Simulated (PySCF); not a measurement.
Molecule: `O=Cc1ccco1`, C₅H₄O₂.

Numbering as in the mapped SMILES `[O:1]=[CH:2][c:3]1[cH:4][cH:5][cH:6][o:7]1`; H(Xn) means a hydrogen on atom n.

Geometry PBE0-D3(BJ)/def2-SVP throughout; GIAO in PySCF, gas phase, one conformer, non-relativistic; equivalent atoms averaged; functional PBE0.

Question: How do the shifts δ (against H2O, TMS at the same level) depend on the basis set? (a selection of nuclei; ppm; last column core-seconds on shared hosts with different chips, so compare them loosely)

Answer: 
```csv
basis set,functions,O7,C3,C2,C6,C5,H(C2),H(C6),H(C4),H(C5),core-s
STO-3G,39,183.8,124.3,121.8,119.1,101.6,10.11,6.89,6.58,6.03,5.3
pcSseg-0,71,317.3,167.3,194.8,159.8,124.9,10.65,7.55,7.53,6.68,6.8
6-31G,71,270.4,150.4,172.4,141.7,111.7,10.59,7.58,7.45,6.66,9.8
6-31G*,106,262.7,144.7,167.5,137.7,108.1,9.66,7.32,7.15,6.37,15
cc-pVDZ,118,290.5,152.2,172.4,142.7,112.5,9.66,7.37,7.30,6.54,8.1
def2-SVP,118,289.7,150.6,172.9,141.6,111.3,9.51,7.13,7.30,6.49,7.4
pcSseg-1,139,308.9,157.6,181.1,150.8,118.3,9.76,7.50,7.52,6.75,11
aug-cc-pVDZ,197,283.1,151.6,175.1,142.9,111.5,10.18,7.77,7.52,6.76,17
"6-311+G(2d,p)",213,296.7,157.3,179.8,148.6,116.4,10.07,7.64,7.49,6.73,40
def2-TZVP,241,305.4,158.8,181.2,150.2,117.7,10.05,7.62,7.51,6.76,22
cc-pVTZ,266,304.3,156.8,179.9,149.0,117.0,9.95,7.58,7.49,6.73,26
IGLO-III,285,304.7,162.6,184.9,153.6,120.5,10.07,7.64,7.51,6.73,28
pcSseg-2,308,307.2,163.6,186.5,155.0,121.6,10.01,7.63,7.57,6.80,49
```

Question: Which nucleus among those listed moves most, in ppm?

Answer: O7 (aromatic ring oxygen): from 183.8 ppm with STO-3G to 317.3 ppm with pcSseg-0. The smallest spread is 0.77 ppm, at H(C5). Proton shifts span only some 12 ppm, so a few tenths of a ppm matter as much there as several ppm in carbon.

Question: Taking the largest basis, pcSseg-2 (308 functions), as the yardstick, rank the others by their worst heavy-atom deviation.

Answer: IGLO-III 2.5 ppm (285 functions), def2-TZVP 5.3 ppm (241 functions), pcSseg-1 6.0 ppm (139 functions), cc-pVTZ 6.8 ppm (266 functions), pcSseg-0 10.1 ppm (71 functions), 6-311+G(2d,p) 10.5 ppm (213 functions), cc-pVDZ 16.7 ppm (118 functions), def2-SVP 17.6 ppm (118 functions), aug-cc-pVDZ 24.1 ppm (197 functions), 6-31G 36.9 ppm (71 functions), 6-31G* 44.6 ppm (106 functions), STO-3G 123.5 ppm (39 functions).

A small basis that lands close on one nucleus may do so by chance; judge by the trend and by all nuclei.
